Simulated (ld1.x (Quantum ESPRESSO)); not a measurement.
Pseudopotential generation for samarium: TM, PW91, fully relativistic.

Input for ld1.x (Quantum ESPRESSO) 7.5:

```
&input
   title='Sm', zed=62., rel=2, dft='PW91', iswitch=3,
   config='[Xe] 4f6 5d0 6s1.5 6p0.5', rel_dist='average',
   nld=7, rlderiv=3.85, eminld=-5.0, emaxld=5.0, deld=0.02
 /
 &inputp
   pseudotype=2, tm=.true., lloc=0,
   nlcc=.true., rcore=1.40,
   file_pseudopw='Sm.UPF', file_wfcaegen='ae.wfc', file_wfcncgen='nc.wfc', file_beta='beta', file_chi='chi'
 /
4
5P  2  1   6.00   0.00  2.50  2.50  0.0
5D  3  2   0.00   0.00  3.55  3.55  0.0
4F  4  3   6.00   0.00  1.45  1.45  0.0
5S  1  0   2.00   0.00  1.55  1.55  0.0
 &test
   configts(1)='4f6 5s2 5p6 5d0 6s1.5 6p0.5'
 /
```

Command:

```bash
ld1.x < Sm.in > Sm.out
```

The program printed (shortened: banner, matrices, multipoles, cross overlaps and the repeated all-electron block are left out):

```
Program LD1 v.7.5
 classical turning point too close to mesh           4           3           3
 classical turning point too close to mesh           4           3          -4
     --------------------------- All-electron run ----------------------------

     Sm
     dirac relativistic calculation

     atomic number is 62.00
     dft =PW91   lsd =0 sic =0 latt =0  beta=0.20 tr2=1.0E-14
     Exchange-correlation= PW91
                           (   1   4   2   2   0   0   0)
     mesh =1259 r(mesh) =  99.27220 a.u. xmin = -7.00 dx = 0.01250
     1 Ry =  13.60569312 eV, c = 137.03599908

     n l j   nl                  e(Ry)          e(Ha)          e(eV)
     Spin orbit split results
     1 0 0.5 1S 1( 2.00)     -3427.9187     -1713.9593    -46639.2094
     2 0 0.5 2S 1( 2.00)      -559.9302      -279.9651     -7618.2386
     2 1 0.5 2P 1( 2.00)      -530.7357      -265.3678     -7221.0269
     2 1 1.5 2P 1( 4.00)      -486.4106      -243.2053     -6617.9527
     3 0 0.5 3S 1( 2.00)      -122.7106       -61.3553     -1669.5633
     3 1 0.5 3P 1( 2.00)      -110.1506       -55.0753     -1498.6757
     3 1 1.5 3P 1( 4.00)      -101.1759       -50.5880     -1376.5684
     4 0 0.5 4S 1( 2.00)       -24.4185       -12.2093      -332.2313
     4 1 0.5 4P 1( 2.00)       -19.6040        -9.8020      -266.7257
     4 1 1.5 4P 1( 4.00)       -17.6325        -8.8163      -239.9027
     3 2 1.5 3D 1( 4.00)       -79.3959       -39.6980     -1080.2363
     3 2 2.5 3D 1( 6.00)       -77.4468       -38.7234     -1053.7170
     5 0 0.5 5S 1( 2.00)        -3.2286        -1.6143       -43.9279
     5 1 0.5 5P 1( 2.00)        -1.9416        -0.9708       -26.4173
     5 1 1.5 5P 1( 4.00)        -1.6817        -0.8409       -22.8809
     4 2 1.5 4D 1( 4.00)        -9.7121        -4.8560      -132.1393
     4 2 2.5 4D 1( 6.00)        -9.3599        -4.6800      -127.3486
     4 3 2.5 4F 1( 2.57)        -0.2556        -0.1278        -3.4779
     4 3 3.5 4F 1( 3.43)        -0.2158        -0.1079        -2.9367
     5 2 1.5 5D 1( 0.00)        -0.1715        -0.0857        -2.3333
     5 2 2.5 5D 1( 0.00)        -0.1575        -0.0788        -2.1430
     6 0 0.5 6S 1( 1.50)        -0.2933        -0.1466        -3.9903
     6 1 0.5 6P 1( 0.17)        -0.1227        -0.0613        -1.6692
     6 1 1.5 6P 1( 0.33)        -0.1083        -0.0542        -1.4739
     Averaged results
     1 0     1S 1( 2.00)     -3427.9187     -1713.9593    -46639.2094
     2 0     2S 1( 2.00)      -559.9302      -279.9651     -7618.2386
     2 1     2P 1( 6.00)      -501.1856      -250.5928     -6818.9775
     3 0     3S 1( 2.00)      -122.7106       -61.3553     -1669.5633
     3 1     3P 1( 6.00)      -104.1675       -52.0837     -1417.2708
     4 0     4S 1( 2.00)       -24.4185       -12.2093      -332.2313
     4 1     4P 1( 6.00)       -18.2897        -9.1448      -248.8437
     3 2     3D 1(10.00)       -78.2264       -39.1132     -1064.3247
     5 0     5S 1( 2.00)        -3.2286        -1.6143       -43.9279
     5 1     5P 1( 6.00)        -1.7684        -0.8842       -24.0597
     4 2     4D 1(10.00)        -9.5008        -4.7504      -129.2649
     4 3     4F 1( 6.00)        -0.2329        -0.1164        -3.1686
     5 2     5D 1( 0.00)        -0.1631        -0.0816        -2.2191
     6 0     6S 1( 1.50)        -0.2933        -0.1466        -3.9903
     6 1     6P 1( 0.50)        -0.1131        -0.0566        -1.5390

     final scf error:  9.8E-15 reached in  36 iterations

     Etot =  -20871.434442 Ry,  -10435.717221 Ha, -283970.332058 eV

     Ekin =   22633.517146 Ry,   11316.758573 Ha,  307944.688576 eV
     Encl =  -51138.297302 Ry,  -25569.148651 Ha, -695771.979919 eV
     Eh   =    8108.591227 Ry,    4054.295614 Ha,  110323.003896 eV
     Exc  =    -475.245513 Ry,    -237.622757 Ha,   -6466.044611 eV

     normalization and overlap integrals

     s(1S/1S) =  1.000000  <r> =   0.0227  <r2> =    0.0007  r(max) =   0.0144
     s(2S/2S) =  1.000000  <r> =   0.0965  <r2> =    0.0110  r(max) =   0.0819
     s(2P/2P) =  1.000000  <r> =   0.0807  <r2> =    0.0080  r(max) =   0.0630
     s(2P/2P) =  1.000000  <r> =   0.0873  <r2> =    0.0093  r(max) =   0.0679
     s(3S/3S) =  1.000000  <r> =   0.2545  <r2> =    0.0742  r(max) =   0.2341
     s(3P/3P) =  1.000000  <r> =   0.2442  <r2> =    0.0693  r(max) =   0.2199
     s(3P/3P) =  1.000000  <r> =   0.2569  <r2> =    0.0765  r(max) =   0.2341
     s(4S/4S) =  1.000000  <r> =   0.5791  <r2> =    0.3787  r(max) =   0.5408
     s(4P/4P) =  1.000000  <r> =   0.5932  <r2> =    0.4006  r(max) =   0.5476
     s(4P/4P) =  1.000000  <r> =   0.6222  <r2> =    0.4404  r(max) =   0.5686
     s(3D/3D) =  1.000000  <r> =   0.2286  <r2> =    0.0616  r(max) =   0.1869
     s(3D/3D) =  1.000000  <r> =   0.2326  <r2> =    0.0636  r(max) =   0.1893
     s(5S/5S) =  1.000000  <r> =   1.4102  <r2> =    2.2388  r(max) =   1.2654
     s(5P/5P) =  1.000000  <r> =   1.5936  <r2> =    2.8884  r(max) =   1.3811
     s(5P/5P) =  1.000000  <r> =   1.6906  <r2> =    3.2543  r(max) =   1.4519
     s(4D/4D) =  1.000000  <r> =   0.6648  <r2> =    0.5132  r(max) =   0.5830
     s(4D/4D) =  1.000000  <r> =   0.6751  <r2> =    0.5292  r(max) =   0.5903
     s(4F/4F) =  1.000000  <r> =   1.0038  <r2> =    1.4102  r(max) =   0.6129
     s(4F/4F) =  1.000000  <r> =   1.0255  <r2> =    1.4890  r(max) =   0.6129
     s(5D/5D) =  1.000000  <r> =   3.1489  <r2> =   12.3937  r(max) =   2.1125
     s(5D/5D) =  1.000000  <r> =   3.2670  <r2> =   13.3735  r(max) =   2.1660
     s(6S/6S) =  1.000000  <r> =   4.2604  <r2> =   20.6168  r(max) =   3.6160
     s(6P/6P) =  1.000000  <r> =   5.7311  <r2> =   37.8928  r(max) =   4.7014
     s(6P/6P) =  1.000000  <r> =   6.0881  <r2> =   42.7598  r(max) =   5.0046

     ------------------------ End of All-electron run ------------------------

     --------------------- Generating NC pseudopotential ---------------------

      Generating local pot.: lloc=0, matching radius rcloc =   1.5500

      Computing core charge for nlcc:

       r > 1.42 : true rho core
       r < 1.42 : rho core = a sin(br)/r    a=   1.81  b=   2.00

      Integrated core pseudo-charge :   3.42

     Fully relativistic calculation: |psi|^2

     Wfc 5P LC norm =  0.99981229 SC norm =  0.00018770 missing  0.00000001

     Wfc 5P LC norm =  0.99983240 SC norm =  0.00016756 missing  0.00000004

     Wfc 5D LC norm =  0.99994755 SC norm =  0.00005243 missing  0.00000002

     Wfc 5D LC norm =  0.99995116 SC norm =  0.00004691 missing  0.00000193

     Wfc 4F LC norm =  0.99956242 SC norm =  0.00043758 missing  0.00000000

     Wfc 4F LC norm =  0.99957235 SC norm =  0.00042758 missing  0.00000007

      Wfc   5P  rcut= 2.516  Using Troullier-Martins method

      Wfc   5P  rcut= 2.516  Using Troullier-Martins method

      Wfc   5D  rcut= 3.571  Using Troullier-Martins method

      Wfc   5D  rcut= 3.571  Using Troullier-Martins method

      Wfc   4F  rcut= 1.452  Using Troullier-Martins method

      Wfc   4F  rcut= 1.452  Using Troullier-Martins method

     ------------------- End of pseudopotential generation -------------------

 classical turning point too close to mesh           4           3           3
 classical turning point too close to mesh           4           3          -4
     Computing logarithmic derivative in   3.87341
     Computing logarithmic derivative in   3.87341
     Computing the partial wave expansion
       no projector for channel:   0
     R is outside the sphere for l=    1 j= 0.50
     R is outside the sphere for l=    1 j= 1.50
     R is outside the sphere for l=    2 j= 1.50
     R is outside the sphere for l=    2 j= 2.50
     R is outside the sphere for l=    3 j= 2.50
     R is outside the sphere for l=    3 j= 3.50

     ---------------------- Testing the pseudopotential ----------------------

     Sm
     dirac relativistic calculation

     atomic number is 62.00   valence charge is 16.00
     dft =PW91   lsd =0 sic =0 latt =0  beta=0.20 tr2=1.0E-14
     mesh =1259 r(mesh) =  99.27220 xmin = -7.00 dx = 0.01250

     n l  j  nl             e AE (Ry)       e PS (Ry)    De AE-PS (Ry)
     4 3 2.5 4F   1( 2.57)       -0.25562       -0.25559       -0.00003
     4 3 3.5 4F   1( 3.43)       -0.21584       -0.21585        0.00001
     1 0 0.5 5S   1( 2.00)       -3.22864       -3.22866        0.00002
     2 1 0.5 5P   1( 2.00)       -1.94164       -1.94164       -0.00000
     2 1 1.5 5P   1( 4.00)       -1.68172       -1.68172        0.00000
     3 2 1.5 5D   1( 0.00)       -0.17149       -0.17149       -0.00000
     3 2 2.5 5D   1( 0.00)       -0.15751       -0.15751        0.00000
     2 0 0.5 6S   1( 1.50)       -0.29328       -0.29765        0.00437
     3 1 0.5 6P   1( 0.17)       -0.12268       -0.12302        0.00034
     3 1 1.5 6P   1( 0.33)       -0.10833       -0.10968        0.00135

     eps = 1.4E-15  iter = 24

     Etot =  -20871.434442 Ry,  -10435.717221 Ha, -283970.332058 eV
     Etotps =  -162.212588 Ry,     -81.106294 Ha,   -2207.014690 eV

     Ekin =     154.146662 Ry,      77.073331 Ha,    2097.272184 eV
     Encl =    -315.268552 Ry,    -157.634276 Ha,   -4289.447163 eV
     Ehrt =     146.080747 Ry,      73.040374 Ha,    1987.529819 eV
     Ecxc =     -21.952707 Ry,     -10.976354 Ha,    -298.681800 eV
     (Ecc =      -1.741384 Ry,      -0.870692 Ha,     -23.692734 eV)
     Epseu=    -125.218738 Ry,     -62.609369 Ha,   -1703.687729 eV

     ---------------------- End of pseudopotential test ----------------------
```

A Bessel basis up to 400 Ry misses an occupied level by 0.33 Ry, so cutoffs and ghosts were not judged. ld1.x takes every shell without a wave as core, so the model core holds the 6p, 6s electrons as well and exchange and correlation see them twice. This cancels in the reference configuration, but the file is broken for other ones, and its errors say nothing about a proper core correction.

Generation and configuration tests took about 3.7 s on one core of a shared server CPU.
